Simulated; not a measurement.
`CS[SiH2][SeH]` + `N[SiH2][SiH](O)F` → `CS[SiH2][SiH2]N` + `O[SiH](F)[SeH]`  (redistribution)

Program: an electronic-structure code. Geometries: PBE0-D4/def2-TZVP. ΔE: electronic, gas phase. CBS: MP2 limit from def2 TZ/QZ plus the TZ coupled-cluster correction, frozen cores. DFT in def2-TZVPP. B3LYP here is the variant with VWN-RPA as its local correlation; programs differ in this. For Se outer-core shells are correlated without core-valence functions, which leaves a few kJ/mol of doubt a bond. Scalar relativity is left out up to krypton. One conformer a species, not always the lowest.

Is it downhill or uphill in electronic energy at CCSD(T)/CBS, and by how much? (An estimate is asked.)

The program gave: Downhill: ΔE = -18.6 kJ/mol.

What do these levels give: PBE-D4, r2SCAN-D4, B3LYP-D4, ωB97M-V, B2PLYP, r2SCAN, PBE0, B3LYP, HF/def2-TZVPP, CCSD/def2-TZVPP, MP2/def2-QZVPP, MP2/CBS(def2)? (An estimate is asked.)

The program gave: PBE-D4 -15.6, r2SCAN-D4 -19.5, B3LYP-D4 -17.5, ωB97M-V -18.6, B2PLYP -16.2, r2SCAN -18.8, PBE0 -16.5, B3LYP -14.6, HF/def2-TZVPP -19.1, CCSD/def2-TZVPP -18.6, MP2/def2-QZVPP -19.0, MP2/CBS(def2) -19.1 kJ/mol.

Largest T1 diagnostic among the species: 0.012.

Wall-clock times of runs on species here: CCSD(T)/def2-TZVPP single point (4 runs), 9 s to 3.1 min each. They ran on 2 to 4 threads of various AMD EPYC, Arm Neoverse and Intel Xeon processors, plus one NVIDIA H100 GPU for one of the runs. Shared hosts and GPUs; development build.
